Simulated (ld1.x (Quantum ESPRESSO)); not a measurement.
# Logarithmic derivatives: Pu (Z = 94), ultrasoft

Pu (Z = 94), ultrasoft, made with ld1.x (Quantum ESPRESSO) 7.5 (BLYP, non-relativistic). Core [Xe] 4f14 5d10, reference 5f6 6s2 6p6 6d0 7s0 7p0 (charge +2). Waves: 6s (bound): rcut 2.10, rcutus 2.65 bohr; 7s (bound, empty): rcut 2.10, rcutus 2.65 bohr; 6p (bound): rcut 2.40, rcutus 2.95 bohr; 7p (bound, empty): rcut 2.40, rcutus 2.95 bohr; 6d (bound, empty): rcut 3.30, rcutus 4.15 bohr; 6d channel at 2.1 Ry: rcut 3.30, rcutus 4.15 bohr; 5f (bound): rcut 1.45, rcutus 1.55 bohr; 5f channel at -0.95 Ry: rcut 1.45, rcutus 1.55 bohr. Local part: all-electron potential smoothed inside 3.20 bohr (lloc = -1). Core correction: Bessel-smoothed model core, default radius (core density twice the valence density). Augmentation charge: built from norm-conserving waves at rcut, not smoothed further.

The phase is arctan(r·u′/u) with u = r·R(r), unwrapped; energies in Ry, scanned from -5 to 5 Ry. A pole is an energy at which the radial function vanishes at the test radius. The pseudo phase is shifted by a multiple of π to meet the all-electron one at the reference energy, and phase errors are pseudo minus all-electron; the curves can meet again beyond the range given. Levels narrower than the energy grid can be missing from the lists of poles. n/a: not evaluated, since a narrow level or a reset projector energy made the automatic matching unsafe.

```tsv
channel	radius (bohr)	reference energy (Ry)	poles, all-electron	poles, pseudo	unbroken range about the reference energy with phases within 0.05 rad	phase error 1 Ry above the reference energy (rad)
s	4.48	-0.92	-0.33, 2.90	0.02, 3.69	n/a	n/a
p	4.48	-0.69	-2.40, 0.20, 3.58	-2.40, 0.95	not even at the reference energy	+0.139
d	4.48	-1.01	-0.89, 1.34, 4.97	-0.87, 3.66	-1.1 to -0.6	+0.641
f	4.48	-1.48	0.64, 3.29	0.64, 3.44	below 1.6	+0.000
```

An occupied level of the Bessel-basis test differs from the generator's by 0.77 Ry, so cutoffs and ghosts were not judged.

Phases in the s channel:

```json
{"E (Ry)": "-5.00", "all-electron": "1.457", "pseudo": "4.599"}
{"E (Ry)": "-4.48", "all-electron": "1.448", "pseudo": "4.590"}
{"E (Ry)": "-3.96", "all-electron": "1.437", "pseudo": "4.578"}
{"E (Ry)": "-3.44", "all-electron": "-1.676", "pseudo": "1.466"}
{"E (Ry)": "-2.92", "all-electron": "-1.738", "pseudo": "1.401"}
{"E (Ry)": "-2.40", "all-electron": "-1.773", "pseudo": "-1.764"}
{"E (Ry)": "-1.88", "all-electron": "-1.842", "pseudo": "-1.828"}
{"E (Ry)": "-1.36", "all-electron": "-2.093", "pseudo": "-2.004"}
{"E (Ry)": "-0.84", "all-electron": "-4.300", "pseudo": "-3.654"}
{"E (Ry)": "-0.32", "all-electron": "-4.715", "pseudo": "-4.602"}
{"E (Ry)": "0.20", "all-electron": "-4.851", "pseudo": "-4.751"}
{"E (Ry)": "0.72", "all-electron": "-5.085", "pseudo": "-4.856"}
{"E (Ry)": "1.24", "all-electron": "-6.969", "pseudo": "-5.070"}
{"E (Ry)": "1.76", "all-electron": "-7.666", "pseudo": "-6.851"}
{"E (Ry)": "2.28", "all-electron": "-7.787", "pseudo": "-7.643"}
{"E (Ry)": "2.80", "all-electron": "-7.845", "pseudo": "-7.769"}
{"E (Ry)": "3.32", "all-electron": "-7.889", "pseudo": "-7.825"}
{"E (Ry)": "3.84", "all-electron": "-7.939", "pseudo": "-7.864"}
{"E (Ry)": "4.36", "all-electron": "-8.029", "pseudo": "-7.900"}
{"E (Ry)": "4.88", "all-electron": "-8.439", "pseudo": "-7.945"}
```

The calculation behind this took 1.1 s (wall time) on one thread (processor not recorded).
